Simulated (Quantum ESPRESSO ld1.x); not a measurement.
The fermium ion Fm87+, configuration [Ne] 3s2 3p1. All-electron calculation, Dirac Kohn-Sham, PBEsol, spin-unpolarised, spherical densities, point nucleus; open shells are shared between the two j in proportion to 2j + 1. Program: ld1.x of Quantum ESPRESSO 7.5.

Normalised radial functions P(r) = r R(r) (large component), r in bohr:

```
   r/bohr * 3s1/2, o 3p1/2 (the largest magnitude, 3.23, reaches the edge; | marks zero, & curves that meet)
 0.001466                             | o     *
 0.001805                             | o      *
  0.00224                             |  o      *
  0.00278                             |   o     *
 0.003451                             |   o      *
 0.004249                             |    o     *
 0.005273                             |      o   *
 0.006544                             |       o *
 0.008057                             |       * o
     0.01                             |    *      o
  0.01241                             |*            o
   0.0154                          *  |              o
  0.01896                     *       |                o
  0.02354                *            |                o
  0.02921             *               |              o
  0.03626             *               |         o
  0.04464                 *           |  o
   0.0554                       o  *  |
  0.06876             o               |        *
  0.08534     o                       |                   *
   0.1051  o                          |                         *
   0.1304     o                       |                         *
   0.1618            o                |                  *
   0.1993                    o        |          *
   0.2473                         o   |   *
   0.3069                            o|*
   0.3809                             &
```

3s1/2: eigenvalue -14641.0 eV, 2 radial nodes at r = 0.0133, 0.0587 bohr, <r> = 0.121 bohr, 90 % of the charge inside 0.178 bohr. 3p1/2: eigenvalue -14358.9 eV, 1 radial node at r = 0.0484 bohr, <r> = 0.112 bohr, 90 % of the charge inside 0.169 bohr.

Timing: the calculation behind this took 0.57 s of wall time on one thread (processor not recorded).
